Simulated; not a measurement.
Reactions of `C#[C][SnH2][CH3]`.

Calculated with an electronic-structure code (gas phase, PBE0-D4/def2-TZVP geometries, no zero-point term in ΔE). CCSD(T)/CBS is the MP2 limit (def2-TZVPP, def2-QZVPP) plus CCSD(T) − MP2 in def2-TZVPP, frozen cores. This one scheme is used for every species. Functionals use def2-TZVPP. B3LYP here is the variant with VWN-RPA as its local correlation; programs differ in this. Elements past krypton have def2 core potentials. For As, Ga, Sn outer-core shells are correlated without core-valence functions, which leaves a few kJ/mol of doubt a bond. Scalar relativity is left out up to krypton. Each species was taken in one conformer, which may not be the lowest.

```json
{"reaction": "`C#[C][SnH2][CH3]` + `CC(C)C(C)S` → `C#[C][SnH]([CH3])[CH3]` + `CC(C)CS`", "CCSD(T)/CBS(def2) (kJ/mol)": "-33"}
{"reaction": "`C#[C][SnH2][CH3]` + `C=NC(=C)C` → `C=[N][SnH2][CH3]` + `C#CC(=C)C`", "CCSD(T)/CBS(def2) (kJ/mol)": "?"}
{"reaction": "`C#[C][SnH2][CH3]` + `[F][GaH][Cl]` → `C#[C][Ga]([F])[Cl]` + `[CH3][SnH3]`", "CCSD(T)/CBS(def2) (kJ/mol)": "-6"}
{"reaction": "`C#[C][SnH2][CH3]` + `N[AsH][SiH3]` → `C#CN[AsH][SiH3]` + `[CH3][SnH3]`", "CCSD(T)/CBS(def2) (kJ/mol)": "82"}
{"reaction": "`C#[C][SnH2][CH3]` + `FC(Cl)Cl` → `C#[C][SnH]([CH3])[Cl]` + `FCCl`", "CCSD(T)/CBS(def2) (kJ/mol)": "-170"}
```

Q: Fill in the missing values. (Best estimate.)

A: Computed: `C#[C][SnH2][CH3]` + `C=NC(=C)C` → `C=[N][SnH2][CH3]` + `C#CC(=C)C`: +3.3 kJ/mol.

Largest T1 diagnostic: 0.014, for `C#[C][Ga]([F])[Cl]`.

Wall-clock times of runs on species here (4 to 18 atoms): PBE0-D4/def2-TZVPP single point (15 runs), 0.6 to 17 s each on 2 to 4 threads, plus one NVIDIA H100 GPU for 3 of the runs; PBE0-D4/def2-TZVP vibrational analysis (10 runs), 9.5 s to 5.2 min each on 2 to 4 threads. They ran on various AMD EPYC, Arm Neoverse and Intel Xeon processors (where recorded). Some hosts and some GPUs were shared, and the program was a development build.
